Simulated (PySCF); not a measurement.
Molecule: SMILES C[S+](C)[AlH2-][NH][SiH3], C2H12AlNSSi.

Geometry (Å), atoms numbered from 1 in this order:
```xyz
18

C    -0.8599    1.5723   -0.5744
S    -0.9914    0.1796    0.5759
C    -2.6068   -0.4843    0.0887
Al    0.1508   -1.3906   -0.9380
N     1.8438   -0.7666   -0.7655
Si    2.8592    0.3108    0.1447
H    -1.7320    2.2091   -0.4597
H     0.0397    2.1159   -0.3050
H    -0.7753    1.2017   -1.5955
H    -3.3382    0.3182    0.0919
H    -2.5371   -0.9451   -0.8975
H    -2.8751   -1.2332    0.8274
H    -0.6242   -0.9755   -2.2396
H    -0.3533   -2.6780   -0.2248
H     2.4165   -1.2739   -1.4347
H     2.0033    0.9355    1.1592
H     3.4057    1.3410   -0.7537
H     3.9654   -0.4306    0.7597
```

Frames of a GFN2-xTB Langevin trajectory at 300 K; GIAO PBE0/pcSseg-1 shieldings in PySCF, gas phase, non-relativistic; equivalent atoms averaged within each frame.

Referencing at the same level of theory: $^{13}$C (186.93 ppm) and $^{29}$Si (349.16 ppm) and $^{1}$H (31.72 ppm) against TMS; $^{33}$S (503.73 ppm) vs CS2; AlH4- for $^{27}$Al (489.97 ppm); $^{15}$N (267.73 ppm) vs NH3. The references are static minima.

Q: How do the shifts (ppm) fluctuate along the trajectory?

A: 
| time (fs) | C1/C3 | S2 | Al4 | N5 | Si6 | H16/H17/H18 | H13/H14 | H7/H8/H9/H10/H11/H12 | H15 |
| --- | --- | --- | --- | --- | --- | --- | --- | --- | --- |
| optimised geometry | 25.2 | -118 | 84.2 | 2.6 | -57.2 | 4.88 | 4.31 | 2.43 | -2.04 |
| 250 | 28.6 | -106 | 77.0 | 10.9 | -55.5 | 5.24 | 4.20 | 3.29 | -2.92 |
| 425 | 30.3 | -27 | 68.6 | -4.9 | -61.6 | 5.16 | 4.08 | 2.48 | -2.59 |
| 625 | 30.6 | -97 | 60.9 | 8.7 | -57.7 | 4.84 | 4.66 | 3.48 | -1.94 |
| 800 | 28.7 | -102 | 72.4 | -1.1 | -54.1 | 5.29 | 4.44 | 2.33 | -2.18 |
| 1000 | 24.7 | -107 | 76.4 | -10.0 | -53.9 | 4.49 | 5.02 | 2.33 | -2.55 |
| mean of frames | 28.6 | -88 | 71.0 | 0.7 | -56.5 | 5.00 | 4.48 | 2.78 | -2.43 |
| standard deviation | 2.4 | 34 | 6.6 | 8.9 | 3.2 | 0.34 | 0.38 | 0.56 | 0.38 |

5 frames give an uncertainty of the mean of about the standard deviation over 2.2 at best, since frames this close in time may not be independent; classical motion lacks zero-point vibration, and the reference would need the same averaging.

Cost: 6 timed runs behind this (PBE0/pcSseg-1 NMR shielding; inputs of 18 atoms) took 24 to 47 s of wall time each (median 25 s), on one thread of Arm Neoverse N1 or Intel Xeon Platinum 8488C. The hosts were shared with other jobs, which can slow a run.
